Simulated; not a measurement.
A series at Si: from `C[Si](N)(N)N`, ligands are replaced one by one, each step taking up H₂ and setting free NH₃; n counts the steps. PBE0-D4/def2-TZVP geometries. Each molecule was computed in one conformer, which needn't be the lowest.

CBS adds triple-zeta CCSD(T) − MP2 to the MP2 limit, frozen cores; atoms without spin–orbit coupling. 

```json
{"n": "0", "molecule": "`C[Si](N)(N)N`", "atomization energy, CCSD(T)/CBS (kJ/mol)": "5124.4"}
{"n": "1", "molecule": "`C[SiH](N)N`", "atomization energy, CCSD(T)/CBS (kJ/mol)": "4285.6"}
{"n": "2", "molecule": "`C[SiH2]N`", "atomization energy, CCSD(T)/CBS (kJ/mol)": "?"}
{"n": "3", "molecule": "`C[SiH3]`", "atomization energy, CCSD(T)/CBS (kJ/mol)": "2633.9"}
```

Q: By hand: fit a straight line y = ȳ + b (n − n̄) to the 3 given rows and predict n = 2.

A: n̄ = 1.333, ȳ = 4014.63; Σ(n − n̄)(y − ȳ) = -3871.23, Σ(n − n̄)² = 4.667, so b = -829.49 kJ/mol a step. Prediction: 4014.63 + (-829.49) × (0.667) = 3461.4 kJ/mol.

Q: By hand: compare with the computed value, 3449.4 kJ/mol, and give the steps along the whole series.

A: The line misses by -12.0 kJ/mol (computed minus predicted). Steps: -838.8, -836.2, -815.5 kJ/mol.

The steps differ by up to 23.3 kJ/mol, small against a whole step but well beyond the method's doubt, so the ligands' effects don't simply add. The miss is 0.5 % of the series' range. The energies themselves are unsure by some kJ/mol a bond, though much of that is common to the series.

Wall times of runs on species here (8 to 14 atoms): PBE0-D4/def2-TZVP relaxation (4 runs), 2.9 to 28 s each; PBE0-D4/def2-TZVP vibrational analysis (4 runs), 18 s to 2.9 min each. They ran on 2 to 4 threads of Arm Neoverse V2 or Intel Xeon at 2.8 GHz (where recorded). Some hosts were shared, so the times are rough. The program was a development build.
